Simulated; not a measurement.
**Molecular dynamics of C3H10OSSi**

input.yaml

```yaml
crystal:
  periodic: [false, false, false]
  atoms:
    - { symbol: C, position_ang: [0.321577, -1.032867, 2.06324] }
    - { symbol: S, position_ang: [1.512742, -0.174094, 1.01167] }
    - { symbol: C, position_ang: [0.396911, 0.497826, -0.358367] }
    - { symbol: C, position_ang: [0.457164, -0.522094, -1.598612] }
    - { symbol: O, position_ang: [1.02507, 1.736739, -0.860115] }
    - { symbol: Si, position_ang: [-1.518788, 0.686951, 0.04709] }
    - { symbol: H, position_ang: [0.928203, -1.547973, 2.847695] }
    - { symbol: H, position_ang: [-0.305198, -1.753178, 1.560775] }
    - { symbol: H, position_ang: [-0.242106, -0.290273, 2.643607] }
    - { symbol: H, position_ang: [-0.133628, -0.076116, -2.428156] }
    - { symbol: H, position_ang: [-0.037008, -1.497571, -1.378056] }
    - { symbol: H, position_ang: [1.525568, -0.721638, -1.809641] }
    - { symbol: H, position_ang: [0.827854, 2.410715, -0.066237] }
    - { symbol: H, position_ang: [-2.093338, 1.549849, -0.972154] }
    - { symbol: H, position_ang: [-1.7413, 1.328461, 1.339223] }
    - { symbol: H, position_ang: [-2.119985, -0.644388, -0.016529] }
basis:
  gaussian: { orbitals: STO-3G }
hamiltonian:
  xc: b3lyp
  dispersion: d4
md:
  timestep: 4.0
  n_steps: 40
  ensemble: nvt_nose_hoover
  temperature: 300.0
  initial_velocities: maxwell_boltzmann
  seed: 441947
  nose_hoover: { tau: 300.0, chain_length: 3 }
scf:
  lower_state_search: "off"
```

Command:

```bash
$ dft run input.yaml --threads 1 --pin off --max-ram 2048MiB --backend cpu --events-out ev --progress --plain --runs-dir out
```

It goes on from the last frame of an earlier run, with new velocities.

Output, in part (step lines, the closing report, with atoms numbered from 0):

```
md step     0: t =     0.00 fs  T =   300.0 K  F+E_penalty+E_count = -23756.19535893 eV  E_kin = 0.542892 eV  conserved = -23755.65246694 eV  (13 SCF iters)
[... lines left out ...]
Total energy: -23702.19731698 eV, -871.0396854728 hartree
Atom 0 at     0.716386    -1.815550     0.082427 Å, force     0.167423    -0.068636     0.297561 eV/Å
Atom 1 at     1.353977    -0.259411     1.078243 Å, force    -0.280687    -0.127046    -0.310222 eV/Å
Atom 2 at     0.048883     0.025550    -0.115609 Å, force    -0.028785     0.135851     0.222535 eV/Å
Atom 3 at     0.501414    -0.960179    -1.077402 Å, force    -0.006631     0.130693    -0.162695 eV/Å
Atom 4 at   -13.686543   -15.834733    -7.067114 Å, force     0.000005    -0.000056    -0.000017 eV/Å
Atom 5 at    -1.594895     0.930200     0.073851 Å, force     1.041467     1.412350    -3.537846 eV/Å
Atom 6 at     2.961604    -3.306995     4.436514 Å, force    -0.010549     0.015462    -0.026182 eV/Å
Atom 7 at     6.220176    -2.782884   -47.351593 Å, force    -0.000004     0.000012     0.000035 eV/Å
Atom 8 at     5.649055    21.758537    19.333619 Å, force    -0.000320    -0.000587     0.000499 eV/Å
Atom 9 at    -4.442521     0.653939    -7.484225 Å, force     0.007621    -0.001546     0.003884 eV/Å
Atom 10 at    -9.147587    -5.013288    46.519851 Å, force     0.000305     0.000543    -0.000574 eV/Å
Atom 11 at     7.825415    -2.092674    -4.256124 Å, force    -0.008114     0.001765    -0.000022 eV/Å
Atom 12 at   233.068907   281.045649   100.489917 Å, force    -0.000003    -0.000008    -0.000004 eV/Å
Atom 13 at    -1.748967     1.898439    -1.133626 Å, force     0.251890    -1.440959     1.796448 eV/Å
Atom 14 at    -1.583625     1.627065     1.260937 Å, force     0.036092     1.009264     1.726758 eV/Å
Atom 15 at    -2.604877    -0.025211     0.059428 Å, force    -1.169709    -1.067101    -0.010157 eV/Å
Dipole moment:    -4.091490    -4.151340    -1.484458 e Å
```

The steps, from the saved trajectory:

| time (fs) | T (K) | potential energy less start (eV) | conserved less start (meV/atom) |
| --- | --- | --- | --- |
| 0 | 300 | 0.000 | 0.00 |
| 4 | 1257 | 1.342 | 192.17 |
| 8 | 5878 | 13.100 | 1450.64 |
| 12 | 49749 | 36.713 | 7954.09 |
| 16 | 9494948 | 453.221 | 22099932.92 |
| 20 | 5721242 | 88.903 | 48512124.38 |
| 24 | 991446 | 57.735 | 48962503.76 |
| 28 | 94477 | 60.179 | 48962864.55 |
| 32 | 17643 | 59.562 | 48962860.79 |
| 36 | 5193 | 57.447 | 48962868.94 |
| 40 | 2940 | 53.088 | 48962857.24 |
| 44 | 47878 | 65.138 | 48972444.84 |
| 48 | 134515 | 59.081 | 48994052.08 |
| 52 | 47600 | 59.119 | 48994032.75 |
| 56 | 17519 | 59.653 | 48994038.35 |
| 60 | 7068 | 59.277 | 48994035.21 |
| 64 | 3164 | 58.813 | 48994036.38 |
| 68 | 1665 | 58.168 | 48994038.40 |
| 72 | 1130 | 57.279 | 48994040.55 |
| 76 | 888 | 56.426 | 48994041.66 |
| 80 | 718 | 55.754 | 48994042.53 |
| 84 | 511 | 55.430 | 48994043.83 |
| 88 | 367 | 55.178 | 48994042.66 |
| 92 | 315 | 54.847 | 48994039.48 |
| 96 | 250 | 54.620 | 48994036.52 |
| 100 | 173 | 54.510 | 48994034.27 |
| 104 | 115 | 54.466 | 48994033.76 |
| 108 | 85 | 54.412 | 48994032.90 |
| 112 | 85 | 54.351 | 48994034.13 |
| 116 | 104 | 54.227 | 48994033.96 |
| 120 | 113 | 54.137 | 48994035.43 |
| 124 | 95 | 54.087 | 48994035.93 |
| 128 | 66 | 54.091 | 48994037.08 |
| 132 | 42 | 54.098 | 48994037.55 |
| 136 | 27 | 54.091 | 48994037.11 |
| 140 | 20 | 54.084 | 48994037.07 |
| 144 | 21 | 54.055 | 48994036.41 |
| 148 | 23 | 54.025 | 48994035.73 |
| 152 | 21 | 54.011 | 48994035.76 |
| 156 | 17 | 53.995 | 48994035.18 |
| 160 | 12 | 53.999 | 48994035.53 |

All steps were run. The conserved energy changed by up to 4.9e+07 meV per atom, so the integration failed: the time step of 4 fs is too long for the fastest motions that this run met, and the later frames carry no physical meaning.

Parted: C1–H7 1.12 → 5.12 Å, C1–H8 1.08 → 47.76 Å, C1–H9 1.10 → 30.83 Å, C3–O5 1.48 → 22.10 Å, C4–H10 1.11 → 8.25 Å, C4–H11 1.12 → 48.73 Å. Joined: C1–C4 3.70 → 1.46 Å. It ends as C3H3SSi + H + H + H + H + H + H + H + O. Pairs count as bonded within 1.25 times the sum of covalent radii (0.12 Å more for H–H).

Last frame:

```xyz
16
Properties=species:S:1:pos:R:3
C 0.716 -1.816 0.082
S 1.354 -0.259 1.078
C 0.049 0.026 -0.116
C 0.501 -0.960 -1.077
O -13.687 -15.835 -7.067
Si -1.595 0.930 0.074
H 2.962 -3.307 4.436
H 6.220 -2.783 -47.352
H 5.649 21.759 19.334
H -4.442 0.654 -7.484
H -9.148 -5.013 46.520
H 7.825 -2.093 -4.256
H 233.069 281.046 100.490
H -1.749 1.898 -1.134
H -1.584 1.627 1.261
H -2.605 -0.025 0.059
```

The run took 7.2 min on 1 thread of Arm Neoverse V1, on a shared host, peak memory 0.14 GiB.
